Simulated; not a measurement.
Task: Method: scalar-relativistic Kohn-Sham, LDA (Slater exchange, Perdew-Wang correlation), spin-polarised, spherical densities, finite nucleus; open shells are filled with parallel spins first (spin-orbit coupling, left out, can overturn this in heavy ions); Fermi nuclear charge, rms radius of each element as measured or else 0.836 A^(1/3) + 0.57 fm; computed with a radial shooting solver on a logarithmic mesh with Libxc functionals. Response by self-consistent Sternheimer equations with the Hartree and adiabatic LDA kernel, the relativistic mass of each level held fixed and spin-orbit coupling left out. For heavy and open-shell atoms this level of theory can miss by tens of per cent. Rank Fr, Fr5+, Fr4+, Fr3+, Fr6+, Fr+, Fr2+ (NIST ground configurations) by static dipole polarisability, largest first.

Result: Fr 288.0, Fr+ 20.50, Fr2+ 14.64, Fr3+ 10.85, Fr4+ 8.196, Fr5+ 6.313, Fr6+ 4.871 bohr^3.

Run times: 7 timed runs behind this needed 3.3 to 4.1 s of wall time each (median 3.5 s), on one thread (processor not recorded).
